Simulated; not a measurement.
The hassium ion Hs2+, 106 electrons, occupied as [Rn] 5f14 6d5 7s0.75 7p0.25 (fractional occupations, a model configuration).

All-electron calculation, scalar-relativistic Kohn-Sham, exchange-only LDA, spin-polarised, spherical densities, point nucleus; open shells are filled with parallel spins first (spin-orbit coupling, left out, can overturn this in heavy ions). Program: a radial shooting solver on a logarithmic mesh with Libxc functionals.

Energy parts (hartree):
| part | energy |
|---|---|
| total | -42591.7340 |
| kinetic | 55414.3389 |
| electron-nucleus | -112659.3984 |
| Hartree | 15258.6893 |
| exchange | -605.3639 |

Orbitals (lengths in bohr, moments of r in powers of bohr; <r^-3> diverges for s and p1/2; r(90%) holds 90 % of the orbital's charge):
orbital  occ.  eigenvalue (hartree)  r(90%)      <r>   <r^-3>      <r^2>
1s up       1             -6432.922  0.0198  0.01045        -  0.0001582
1s down     1             -6432.922  0.0198  0.01045        -  0.0001582
2s up       1             -1287.018  0.0693  0.04389        -   0.002315
2s down     1             -1287.013  0.0693  0.04389        -   0.002315
2p up       3             -986.1492  0.0717  0.04360    97610   0.002342
2p down     3             -986.1442  0.0717  0.04360    97610   0.002342
3s up       1             -341.4850   0.169   0.1143        -    0.01502
3s down     1             -341.4826   0.169   0.1143        -    0.01502
3p up       3             -260.9207   0.185   0.1232    25290    0.01765
3p down     3             -260.9182   0.185   0.1232    25290    0.01765
3d up       5             -209.3007   0.175   0.1133     2336    0.01499
3d down     5             -209.2970   0.175   0.1133     2336    0.01499
4s up       1             -95.74206   0.349   0.2443        -    0.06738
4s down     1             -95.73740   0.349   0.2443        -    0.06738
4p up       3             -69.69390   0.392   0.2722     7215    0.08411
4p down     3             -69.68929   0.392   0.2722     7215    0.08410
4d up       5             -50.04516   0.414   0.2810    625.0    0.09068
4d down     5             -50.03990   0.414   0.2810    625.0    0.09067
4f up       7             -31.22478   0.408   0.2680    146.3    0.08296
4f down     7             -31.21989   0.408   0.2680    146.3    0.08295
5s up       1             -24.27091   0.683   0.4857        -     0.2638
5s down     1             -24.26088   0.683   0.4857        -     0.2638
5p up       3             -15.69510   0.794   0.5601     2006     0.3521
5p down     3             -15.68541   0.794   0.5601     2006     0.3521
5d up       5              -8.67616   0.921   0.6373    150.4     0.4605
5d down     5              -8.66464   0.920   0.6368    150.5     0.4596
6s up       1              -4.58408    1.45    1.024        -      1.169
6s down     1              -4.52825    1.43    1.016        -      1.151
6p up       3              -2.44823    1.86    1.295    353.0      1.880
6p down     3              -2.34178    1.82    1.275    369.5      1.821
5f up       7              -2.25445    1.23   0.8053    23.25     0.7634
5f down     7              -2.22625    1.22   0.7975    23.58     0.7458
7s up    0.75              -0.91640    3.51    2.464        -      6.761
6d up       5              -0.87839    2.83    1.895    14.12      4.113
7s down     0              -0.72852    3.64    2.521        -      7.135
6d down     0              -0.70790    2.81    1.867    15.33      4.026
7p up    0.25              -0.53501    4.74    3.314    46.62      12.26
7p down     0              -0.38969    5.41    3.689    33.66      15.37
7d up       0              -0.25054    7.62    5.258    1.920      31.12
7d down     0              -0.19396    9.38    6.465   0.9333      46.82
6f up       0              -0.17791    8.28    5.381   0.1756      33.65
6f down     0              -0.12883    12.4    8.403  0.01961      79.62

The highest occupied level is 7p up at -14.558 eV. The configuration is held as typed, so some empty levels lie below it. Summed over all electrons, <r^2> = 62.94 bohr^2, which gives a Langevin (diamagnetic) susceptibility term of -49.8 x 10^-6 cm^3/mol. Spin moment in Bohr magnetons: 6. The density falls to 0.001 e/bohr^3 at r = 4.07 bohr.

Time and hardware: the calculation behind this needed 0.44 s of wall time on one thread (processor not recorded).
